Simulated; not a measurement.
`[NH2][AlH][Cl]` + CH₃OH → `C[O][AlH][Cl]` + NH₃  (ligand exchange at the Al–N bond)

Calculated with an electronic-structure code (gas phase, PBE0-D4/def2-TZVP geometries, no zero-point term in ΔE). CBS: MP2 limit from def2 TZ/QZ plus the TZ coupled-cluster correction, frozen cores. This one scheme is used for every species. DFT in def2-TZVPP. Each species was taken in one conformer, which may not be the lowest.

Q: Is it downhill or uphill in electronic energy at CCSD(T)/CBS, and by how much? (Estimate.)

A: Computed: Downhill: ΔE = -42.5 kJ/mol.

Q: What do these levels give: LDA (SPW92), BLYP-D4, r2SCANh-D4, ωB97X-V, PBE, revPBE, BLYP, PBE0, CCSD(T)/def2-SVP, HF/def2-TZVPP, HF/CBS(def2), MP2/CBS(def2)? (Estimate.)

A: the program gave: LDA (SPW92) -39.6, BLYP-D4 -46.0, r2SCANh-D4 -43.0, ωB97X-V -42.7, PBE -39.4, revPBE -38.7, BLYP -43.3, PBE0 -39.0, CCSD(T)/def2-SVP -45.0, HF/def2-TZVPP -43.8, HF/CBS(def2) -44.2, MP2/CBS(def2) -43.6 kJ/mol.

Largest T1 diagnostic among the species: 0.011.

Leaving LDA and LC-ωPBE aside and taking each functional with its dispersion term where it has one, the values, not all of them listed here, spread over 5.8 kJ/mol, from BLYP-D4 to HSE06-D4.

Wall-clock times of runs on species here (4 to 8 atoms): CCSD(T)/def2-SVP single point (4 runs), 0.5 to 2 s each; PBE0-D4/def2-TZVP vibrational analysis (4 runs), 7.5 to 91 s each. They ran on 2 threads of AMD EPYC 7R13 (where recorded). Some hosts were shared, so the times are rough. The program was a development build.
